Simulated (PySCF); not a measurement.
Ligand exchange on a metal centre used in film growth or etching (Mo Cl-NH2). Gas-phase values, no solvent. One relaxed conformer stands for each flexible species; it need not be the lowest.

Method: B3LYP-D3(BJ)/def2-TZVP // TPSS-D3(BJ)/def2-SVP run with PySCF. B3LYP has the VWN-RPA correlation part, as in Gaussian. 

```
species                                      charge on the central atom (Mulliken) (e)  LUMO (eV)
-------------------------------------------  -----------------------------------------  ---------
1 of 6 Cl replaced by NH2                                                         0.98      -5.62
2 of 6 Cl replaced by NH2                                                         1.08      -4.90
3 of 6 Cl replaced by NH2 ([Mo(Cl)3(NH2)3])                                       1.24          …
4 of 6 Cl replaced by NH2                                                            …      -3.56
5 of 6 Cl replaced by NH2 ([Mo(Cl)(NH2)5])                                        1.62      -2.86
6 of 6 Cl replaced by NH2 ([Mo(NH2)6])                                            1.94          …
```

Task: Complete the blanks.

Result: 
- 3 of 6 Cl replaced by NH2 ([Mo(Cl)3(NH2)3]), LUMO (eV): -4.17
- 4 of 6 Cl replaced by NH2, charge on the central atom (Mulliken) (e): 1.40
- 6 of 6 Cl replaced by NH2 ([Mo(NH2)6]), LUMO (eV): -2.05
